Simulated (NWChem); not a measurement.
```
         SMILES  formula  geometry optimised at
-  ------------  -------  ---------------------
A     O[SiH2]CF  CH5FOSi          PBE0/def2-SVP
B     F[SiH2]CO  CH5FOSi          PBE0/def2-SVP
C  C1(C#N)=CCO1   C4H3NO          PBE0/def2-SVP
D   [SiH2](F)OC  CH5FOSi          PBE0/def2-SVP
```

Rank by dipole moment, lowest first, as NWChem gives it at BLYP/def2-TZVP. Flexible species stand in one conformer each, which need not be the lowest.

A (0.45 D), D (1.53 D), B (2.30 D), C (4.53 D)
